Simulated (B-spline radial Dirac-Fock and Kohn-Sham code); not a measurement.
**Md⁵⁹⁺: scattering cross sections and density moments**

System: mendelevium as Md⁵⁹⁺, [Kr] 4d6.

These are calculated numbers from an atomic code on a B-spline grid; the model is Dirac-Fock orbitals of the configuration average with a finite nucleus.

```
Sum of ⟨r⟩                          : 6.420 bohr
Sum of ⟨r²⟩                         : 1.510 bohr²
Sum of ⟨1/r⟩                        : 816.49 per bohr
Langevin diamagnetic susceptibility : -1.20 × 10⁻⁶ cm³/mol
Lamb shielding (α²/3)Σ⟨1/r⟩         : 14490 ppm
```

Coherent scattering is the Thomson cross section weighted by f₀², without anomalous dispersion; incoherent scattering is Klein-Nishina weighted by S. The Lamb formula is the non-relativistic shielding expression. Electron correlation is left out. A dash stands where the photon energy is too low for the impulse approximation behind that column.

```csv
hν (keV),coherent (b),incoherent (b),incoherent per electron (b)
1,1171,–,–
2,1165,–,–
5,1125,–,–
17.4793,766.1,–,–
20,693.6,4.702,0.112
30,475.4,7.226,0.172
100,96.15,13.53,0.322
1000,1.655,8.602,0.205
```

Incoherent scattering overtakes coherent scattering between 100 and 1000 keV.
